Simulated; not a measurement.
Species: C$_{2}$Cl$_{3}$, net charge -1, singlet state. It need not be the lowest isomer of its formula. Whether it binds its extra electron was not tested at this geometry. 
Coordinates optimised at B3LYP-D3(BJ)/def2-TZVP:
```
C
C 1 1.3234
Cl 1 1.7743 2 120.03
Cl 2 1.8086 1 113.31 3 180.00
Cl 1 1.8188 2 131.06 4 0.00
```
Charge -1, spin multiplicity 1.

Total electronic energies in hartree. Correlated levels leave the core frozen unless marked. Spin-orbit coupling is left out. Non-relativistic. Basis-set limits of correlation are two-point, X^-3; Hartree-Fock from the larger set. [CCSD(T)-MP2]/basis is that difference in the basis named.

```csv
level,program,energy (Eh)
HF/cc-pV(T+d)Z,unnamed code,-1454.26006
RI-HF/aug-cc-pV(Q+d)Z,unnamed code,-1454.27953
PBE-D4/def2-TZVPD,unnamed code + dftd4,-1456.22348
MP2/6-31G*,unnamed code,-1454.75996
RI-MP2/aug-cc-pV(T+d)Z,unnamed code,-1455.17779
RI-MP2/cc-pV(T+d)Z,unnamed code,-1455.14715
SCS-MP2/cc-pV(T+d)Z,unnamed code,-1455.12483
CCSD(T)/cc-pV(Q+d)Z,unnamed code,-1455.33972
"RI-MP2/CBS(aug-cc-pV(T+d)Z,aug-cc-pV(Q+d)Z)+[CCSD(T)-MP2]/aug-cc-pV(T+d)Z",unnamed code,-1455.4053
```

Totals of different functionals don't rank their quality; only differences between species are comparable.
